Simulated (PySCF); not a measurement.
PySCF input (HF/def2-TZVPD):

```python
from pyscf import gto, scf, dft

mol = gto.M(
    atom='''
    Si    0.84518652    0.42560736   -0.43148885
    C     2.30126450   -0.64793138    0.00561617
    F     0.81453282    1.65440861    0.61068842
    N    -0.56852443   -0.52079691   -0.42287930
    Si   -2.13537392   -0.68470175    0.26400196
    H     0.93267578    1.03219073   -1.77755671
    H     2.41872100   -1.45003187   -0.72372072
    H     3.21266897   -0.04703364    0.01934592
    H     2.17104423   -1.09386178    0.99299260
    H    -2.25772017   -0.14195532    1.63897990
    H    -2.54240481   -2.10856556    0.26933206
    H    -3.03107259    0.08006787   -0.64429406
    ''',
    basis='def2-tzvpd',
    charge=0,
    spin=1,
    verbose=4,
)

mf = scf.UHF(mol).density_fit(auxbasis='def2-universal-jkfit')
mf.conv_tol = 1e-9
mf.max_cycle = 100
mf.max_memory = 1500
mf.kernel()
if not mf.converged:
    mf = mf.newton()
    mf.kernel(mf.make_rdm1())
for _ in range(2):
    mo, _, stable, _ = mf.stability(return_status=True)
    if stable:
        break
    mf.kernel(mf.make_rdm1(mo, mf.mo_occ))
mf.analyze()
```

Output:

```
PySCF version 2.14.0

[INPUT] verbose = 4
[INPUT] num. atoms = 12
[INPUT] num. electrons = 57
[INPUT] charge = 0
[INPUT] spin (= nelec alpha-beta = 2S) = 1
[INPUT] symmetry False subgroup None
[INPUT] Mole.unit = angstrom
[INPUT] Symbol           X                Y                Z      unit          X                Y                Z       unit  Magmom
[INPUT]  1 Si     0.845186520000   0.425607360000  -0.431488850000 AA    1.597171046974   0.804281346999  -0.815395752304 Bohr   0.0
[INPUT]  2 C      2.301264500000  -0.647931380000   0.005616170000 AA    4.348759645184  -1.224412855711   0.010613023169 Bohr   0.0
[INPUT]  3 F      0.814532820000   1.654408610000   0.610688420000 AA    1.539243949270   3.126379171022   1.154033861243 Bohr   0.0
[INPUT]  4 N     -0.568524430000  -0.520796910000  -0.422879300000 AA   -1.074355467824  -0.984163526420  -0.799126060748 Bohr   0.0
[INPUT]  5 Si    -2.135373920000  -0.684701750000   0.264001960000 AA   -4.035271882339  -1.293898784510   0.498891400748 Bohr   0.0
[INPUT]  6 H      0.932675780000   1.032190730000  -1.777556710000 AA    1.762501787215   1.950557788015  -3.359095352783 Bohr   0.0
[INPUT]  7 H      2.418721000000  -1.450031870000  -0.723720720000 AA    4.570720261734  -2.740163106191  -1.367633951473 Bohr   0.0
[INPUT]  8 H      3.212668970000  -0.047033640000   0.019345920000 AA    6.071064482189  -0.088880698241   0.036558490428 Bohr   0.0
[INPUT]  9 H      2.171044230000  -1.093861780000   0.992992600000 AA    4.102678999017  -2.067099182329   1.876484057720 Bohr   0.0
[INPUT] 10 H     -2.257720170000  -0.141955320000   1.638979900000 AA   -4.266472787206  -0.268256676725   3.097223134667 Bohr   0.0
[INPUT] 11 H     -2.542404810000  -2.108565560000   0.269332060000 AA   -4.804448788677  -3.984611424090   0.508963829965 Bohr   0.0
[INPUT] 12 H     -3.031072590000   0.080067870000  -0.644294060000 AA   -5.727897058776   0.151306345677  -1.217539317084 Bohr   0.0

nuclear repulsion = 289.959823913421
number of shells = 105
number of NR pGTOs = 374
number of NR cGTOs = 263
basis = def2-tzvpd
ecp = {}

******** <class 'pyscf.df.df_jk.DFUHF'> ********
method = DFUHF
initial guess = minao
damping factor = 0
level_shift factor = 0
DIIS = <class 'pyscf.scf.diis.CDIIS'>
diis_start_cycle = 1
diis_space = 8
diis_damp = 0
SCF conv_tol = 1e-09
SCF conv_tol_grad = None
SCF max_cycles = 100
direct_scf = False
number electrons alpha = 29  beta = 28
Set gradient conv threshold to 3.16228e-05
******** <class 'pyscf.df.df.DF'> ********
auxbasis = def2-universal-jkfit
init E= -773.85155917847
  alpha nocc = 29  HOMO = -0.251634515680233  LUMO = 0.0447902724264382
  beta  nocc = 28  HOMO = -0.298993621825551  LUMO = -0.251634515680231

WARN: HOMO -0.251634515680233 >= LUMO -0.251634515680231

cycle= 1 E= -773.751175371881  delta_E=  0.1  |g|= 0.419  |ddm|= 1.83
  alpha nocc = 29  HOMO = -0.404328580724013  LUMO = 0.0612439341934142
  beta  nocc = 28  HOMO = -0.387059050164375  LUMO = -0.0409058539486651
  HOMO = -0.387059050164  LUMO = -0.0409058539487  gap/eV = 9.41931
cycle= 2 E= -773.855974658827  delta_E= -0.105  |g|= 0.254  |ddm|= 0.483
  alpha nocc = 29  HOMO = -0.440620742757382  LUMO = 0.0620576958676931
  beta  nocc = 28  HOMO = -0.422187994471514  LUMO = -0.024829513277929
[...]
  beta  nocc = 28  HOMO = -0.41755235284734  LUMO = 0.027928806421729
  HOMO = -0.417552352847  LUMO = 0.0279288064217  gap/eV = 12.12216
Extra cycle  E= -773.892094116203  delta_E= -7.28e-12  |g|= 1.11e-06  |ddm|= 2.62e-06
converged SCF energy = -773.892094116203  <S^2> = 0.76024556  2S+1 = 2.0102195
uhf_internal: lowest eigs of H = [0.04029848 0.30307646 0.48323767]
<class 'pyscf.df.df_jk.DFUHF'> wavefunction is stable in the internal stability analysis
**** SCF Summaries ****
Total Energy =                        -773.892094116202998
Nuclear Repulsion Energy =             289.959823913421417
One-electron Energy =                -1649.015687628400883
Two-electron Energy =                  585.163769598776639
Two-electron Coulomb Energy =          650.512606789856136
DFT Exchange-Correlation Energy =      -65.348837191079497
HOMO-LUMO gap [eV] =                    12.122159789507743
**** MO energy ****
                             alpha | beta                alpha | beta
MO #1   energy= -68.8118547475656  | -68.812499803987   occ= 1 | 1
MO #2   energy= -68.7893634461117  | -68.7900481392255  occ= 1 | 1
MO #3   energy= -26.2764445788902  | -26.2767423017033  occ= 1 | 1
MO #4   energy= -15.5814484419797  | -15.553572046087   occ= 1 | 1
MO #5   energy= -11.2161745881227  | -11.2152933458874  occ= 1 | 1
MO #6   energy= -6.15562164880227  | -6.15647135829509  occ= 1 | 1
MO #7   energy= -6.13758127641345  | -6.13846074770809  occ= 1 | 1
MO #8   energy= -4.26339563250056  | -4.26436247386417  occ= 1 | 1
MO #9   energy= -4.26273899631113  | -4.26366341757384  occ= 1 | 1
MO #10  energy= -4.2621974806337   | -4.26301129495301  occ= 1 | 1
MO #11  energy= -4.24439262981162  | -4.2457536331537   occ= 1 | 1
MO #12  energy= -4.24400767551799  | -4.24506882551209  occ= 1 | 1
MO #13  energy= -4.24393138422733  | -4.24450192927387  occ= 1 | 1
MO #14  energy= -1.57593526252757  | -1.57670860275593  occ= 1 | 1
MO #15  energy= -1.15443903270123  | -1.03859439726725  occ= 1 | 1
MO #16  energy= -0.959727270537876 | -0.954436705875608 occ= 1 | 1
MO #17  energy= -0.766225644289533 | -0.760794261086523 occ= 1 | 1
MO #18  energy= -0.717577223195493 | -0.71003753452452  occ= 1 | 1
MO #19  energy= -0.663424429230713 | -0.661884860103456 occ= 1 | 1
MO #20  energy= -0.658005391410523 | -0.657700696159419 occ= 1 | 1
MO #21  energy= -0.616496251429826 | -0.60454770183197  occ= 1 | 1
MO #22  energy= -0.589029649226788 | -0.571063023302697 occ= 1 | 1
MO #23  energy= -0.566994941567122 | -0.563563602346266 occ= 1 | 1
MO #24  energy= -0.560027036028823 | -0.517175292714708 occ= 1 | 1
MO #25  energy= -0.529015098501904 | -0.498669146632203 occ= 1 | 1
MO #26  energy= -0.512275887359265 | -0.488815729827975 occ= 1 | 1
MO #27  energy= -0.483845015275463 | -0.465957761610036 occ= 1 | 1
MO #28  energy= -0.445318977381949 | -0.41755235284734  occ= 1 | 1
MO #29  energy= -0.443707564229511 | 0.027928806421729  occ= 1 | 0
MO #30  energy= 0.061282131985208  | 0.0628256767356041 occ= 0 | 0
MO #31  energy= 0.0766480838173393 | 0.079149680574263  occ= 0 | 0
MO #32  energy= 0.0870123519290114 | 0.0898381083156865 occ= 0 | 0
MO #33  energy= 0.0971280868095613 | 0.0985736301160324 occ= 0 | 0
MO #34  energy= 0.112332581860094  | 0.11274039141896   occ= 0 | 0
MO #35  energy= 0.118333159430657  | 0.12107030926979   occ= 0 | 0
MO #36  energy= 0.123764932283489  | 0.124559196889116  occ= 0 | 0
MO #37  energy= 0.138727060237996  | 0.139017685540508  occ= 0 | 0
MO #38  energy= 0.142161624873163  | 0.142803021820358  occ= 0 | 0
MO #39  energy= 0.152824942468968  | 0.153513391761845  occ= 0 | 0
MO #40  energy= 0.157459876545557  | 0.158257266476009  occ= 0 | 0
MO #41  energy= 0.158055536067822  | 0.160935437992361  occ= 0 | 0
MO #42  energy= 0.162294328683277  | 0.1664105017301    occ= 0 | 0
MO #43  energy= 0.167082150043872  | 0.168182405867471  occ= 0 | 0
MO #44  energy= 0.18760120449086   | 0.189371331011016  occ= 0 | 0
MO #45  energy= 0.198429132026587  | 0.201309034619625  occ= 0 | 0
MO #46  energy= 0.201664635739554  | 0.209192525110587  occ= 0 | 0
MO #47  energy= 0.221035579252119  | 0.221031773710494  occ= 0 | 0
MO #48  energy= 0.227532858886452  | 0.231106730432767  occ= 0 | 0
MO #49  energy= 0.232486216769269  | 0.235891524732712  occ= 0 | 0
MO #50  energy= 0.239500025898491  | 0.240898055211105  occ= 0 | 0
MO #51  energy= 0.250888050464863  | 0.252294623874011  occ= 0 | 0
MO #52  energy= 0.256333953963207  | 0.258488636118269  occ= 0 | 0
MO #53  energy= 0.262213094690142  | 0.264089681227834  occ= 0 | 0
MO #54  energy= 0.264921643190459  | 0.268720786366846  occ= 0 | 0
MO #55  energy= 0.270348522430258  | 0.271425611200019  occ= 0 | 0
MO #56  energy= 0.27548251582741   | 0.280373400365008  occ= 0 | 0
MO #57  energy= 0.287324485058798  | 0.292180828343931  occ= 0 | 0
MO #58  energy= 0.294209182758069  | 0.296550668916231  occ= 0 | 0
MO #59  energy= 0.307433844609069  | 0.311079539986273  occ= 0 | 0
MO #60  energy= 0.325729864213535  | 0.326642053845976  occ= 0 | 0
MO #61  energy= 0.32633776207663   | 0.331320285227847  occ= 0 | 0
MO #62  energy= 0.334687348079605  | 0.3365733757676    occ= 0 | 0
MO #63  energy= 0.345197619653786  | 0.346022913094327  occ= 0 | 0
MO #64  energy= 0.350292514870754  | 0.353585242300286  occ= 0 | 0
MO #65  energy= 0.35338800673464   | 0.354382719046223  occ= 0 | 0
MO #66  energy= 0.355590804297104  | 0.359686257144582  occ= 0 | 0
MO #67  energy= 0.36598638704847   | 0.366513528360728  occ= 0 | 0
MO #68  energy= 0.381151176155262  | 0.386310039539498  occ= 0 | 0
MO #69  energy= 0.386745929190067  | 0.390814447613723  occ= 0 | 0
MO #70  energy= 0.392858236993014  | 0.394929126026702  occ= 0 | 0
MO #71  energy= 0.396263565388678  | 0.399350167332543  occ= 0 | 0
MO #72  energy= 0.406204898504416  | 0.415661723979795  occ= 0 | 0
MO #73  energy= 0.414683336730444  | 0.418160010495164  occ= 0 | 0
MO #74  energy= 0.418445221252762  | 0.426405518720375  occ= 0 | 0
MO #75  energy= 0.427772247593024  | 0.430676550754962  occ= 0 | 0
MO #76  energy= 0.439096654265108  | 0.441311600995815  occ= 0 | 0
MO #77  energy= 0.448191230863761  | 0.450081147118731  occ= 0 | 0
MO #78  energy= 0.450871930864197  | 0.452522062778818  occ= 0 | 0
MO #79  energy= 0.454185851666399  | 0.456220366678042  occ= 0 | 0
MO #80  energy= 0.460800895635889  | 0.462448908927773  occ= 0 | 0
MO #81  energy= 0.475670840935921  | 0.477556446486129  occ= 0 | 0
MO #82  energy= 0.480965398784282  | 0.485167057632941  occ= 0 | 0
MO #83  energy= 0.487313379790513  | 0.489407900160583  occ= 0 | 0
MO #84  energy= 0.503495072257685  | 0.508430027923137  occ= 0 | 0
MO #85  energy= 0.511104797847689  | 0.512304931393439  occ= 0 | 0
MO #86  energy= 0.512997481327315  | 0.515354265042137  occ= 0 | 0
MO #87  energy= 0.519987136251586  | 0.523061072475199  occ= 0 | 0
MO #88  energy= 0.533811135311206  | 0.535085738460874  occ= 0 | 0
MO #89  energy= 0.551029935922268  | 0.555078323896715  occ= 0 | 0
MO #90  energy= 0.562895522697806  | 0.565787390068449  occ= 0 | 0
MO #91  energy= 0.565560815754322  | 0.569229092853447  occ= 0 | 0
MO #92  energy= 0.577984586093281  | 0.581172766643223  occ= 0 | 0
MO #93  energy= 0.584124496784145  | 0.587260045551772  occ= 0 | 0
MO #94  energy= 0.606142914490153  | 0.608697515110329  occ= 0 | 0
MO #95  energy= 0.606902690818808  | 0.613847645443816  occ= 0 | 0
MO #96  energy= 0.622069827472371  | 0.624351331760407  occ= 0 | 0
MO #97  energy= 0.629210161458336  | 0.632516669178569  occ= 0 | 0
MO #98  energy= 0.638695487018546  | 0.645165623167465  occ= 0 | 0
MO #99  energy= 0.653842523829562  | 0.656773757695655  occ= 0 | 0
MO #100 energy= 0.670625615739642  | 0.683613972221584  occ= 0 | 0
MO #101 energy= 0.693338074425232  | 0.697625605621038  occ= 0 | 0
MO #102 energy= 0.704516057012514  | 0.708882996406064  occ= 0 | 0
MO #103 energy= 0.722478159897913  | 0.726841403769501  occ= 0 | 0
MO #104 energy= 0.743061765883841  | 0.745654345358483  occ= 0 | 0
[...]
```

It need not be the lowest isomer of its formula.
